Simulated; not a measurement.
Reaction (cleavage of the Si–Ga bond): `C[SiH]([AlH2])[GaH2]` + NH₃ → `C[SiH](N)[AlH2]` + `[GaH3]`

Isolated molecules relaxed with PBE0-D4/def2-TZVP; ΔE leaves out vibrations. CCSD(T)/CBS is the MP2 limit (def2-TZVPP, def2-QZVPP) plus CCSD(T) − MP2 in def2-TZVPP, frozen cores. This one scheme is used for every species. Functionals use def2-TZVPP. B3LYP here is the variant with VWN-RPA as its local correlation; programs differ in this. For Ga outer-core shells are correlated without core-valence functions, which leaves a few kJ/mol of doubt a bond. Scalar relativity is left out up to krypton. One conformer a species, not always the lowest.

`C[SiH]([AlH2])[GaH2]`:

```xyz
12

C     0.020   -1.058    1.559
Si    0.309    0.327    0.302
Al   -1.733    1.455   -0.433
Ga    1.477   -0.409   -1.665
H     0.964   -1.508    1.873
H    -0.492   -0.684    2.448
H    -0.598   -1.844    1.120
H     1.174    1.392    0.907
H    -1.646    2.832   -1.223
H    -3.167    0.805   -0.189
H     1.564   -1.938   -2.045
H     2.129    0.629   -2.654
```

NH₃:

```xyz
4

N    -0.012   -0.223    0.172
H     0.646   -0.365   -0.585
H    -0.911   -0.026   -0.250
H     0.276    0.614    0.663
```

`C[SiH](N)[AlH2]`:

```xyz
12

C     1.620    0.390    0.494
Si   -0.089    0.433   -0.303
N    -0.238   -0.465   -1.776
Al   -1.859   -0.379    1.205
H     1.901   -0.622    0.793
H     2.379    0.758   -0.203
H     1.646    1.028    1.383
H    -0.333    1.865   -0.662
H    -0.415   -1.455   -1.750
H     0.294   -0.215   -2.595
H    -2.385    0.478    2.440
H    -2.520   -1.813    0.976
```

`[GaH3]`:

Cartesian coordinates in Å:
```
Ga 0.000 0.001 0.000
H -1.399 -0.126 -0.698
H 1.227 -0.807 -0.551
H 0.171 0.932 1.249
```

```csv
level,ΔE (kJ/mol),difference from CCSD(T)/CBS
PBE-D4,10.5,14.4
PBE0-D4,3.8,7.7
ωB97X-V,-13.8,-9.9
ωB97M-V,-13.7,-9.8
B2PLYP,-11.2,-7.3
PBE,8.8,12.7
r2SCAN,-1.3,2.6
PBE0,2.0,5.9
B3LYP,-9.9,-6.0
SCS-MP2/def2-TZVPP,-14.8,-10.9
CCSD/def2-TZVPP,-9.3,-5.4
HF/def2-QZVPP,-33.8,-29.9
MP2/def2-QZVPP,-9.3,-5.4
SCS-MP2/def2-QZVPP,-15.2,-11.3
MP2/CBS(def2),-8.0,-4.1
CCSD/CBS(def2),-7.8,-3.9
CCSD(T)/CBS,-3.9,0
```

Largest T1 diagnostic among the species: 0.013.

In def2-TZVPP, CCSD(T) changes the Hartree–Fock value by +26.4 kJ/mol (the triples alone add +3.9 kJ/mol) and MP2 changes it by +22.3 kJ/mol. From PBE to PBE0 (25 % exact exchange), in def2-TZVPP and without D4, ΔE moves by −6.8 kJ/mol.

CCSD(T)/CBS has its own doubt, a few kJ/mol and more with outer-core shells, so smaller differences from it don't rank the levels.

Wall times of runs on species here (4 to 12 atoms): PBE0-D4/def2-TZVPP single point (4 runs), 0.46 to 3.8 s each on 2 to 4 threads; B97M-V/def2-TZVPP single point (3 runs), 1.2 to 10 s each on 2 to 4 threads; wB97M-V/def2-TZVPP single point (4 runs), 1.9 to 13 s each on 2 to 4 threads; PBE0-D4/def2-TZVP vibrational analysis (3 runs), 7.5 s to 3.1 min each on 2 to 4 threads; MP2/def2-QZVPP single point (2 runs), 22 to 29 s each on 4 threads; CCSD(T)/def2-TZVPP single point (4 runs), 1.6 s to 2.8 min each on 2 to 4 threads. They ran on various AMD EPYC and Arm Neoverse processors (where recorded). Some hosts were shared with other jobs. The program was a development build.
